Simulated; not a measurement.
The gradient vanishes at this geometry of [SiBr3]− (point group C2v).

```xyz
4

Si    -0.5034     0.0000     0.0000
Br    -0.6502     0.0000     2.5878
Br    -0.6502     0.0000    -2.5878
Br     1.8037     0.0000     0.0000
```
Charge -1, spin multiplicity 1.

A frequency calculation with PBE0/def2-TZVPD, restricted follows. What does it show?

First-order saddle, 132i cm⁻¹. Harmonic wavenumbers (cm⁻¹): 132i, 76, 94, 132, 216, 367. The lowest imaginary mode moves mainly Si1. Stepping along it and relaxing lowers the energy by 25.5 kcal/mol: the bonds are kept, in a shape that is pyramidal, angles summing to 296° (that point against this one: Br–Si 2.38 against 2.31/2.59 Å; sorted bond angles differing by up to 75°), and the point group is then C3v (minimum).
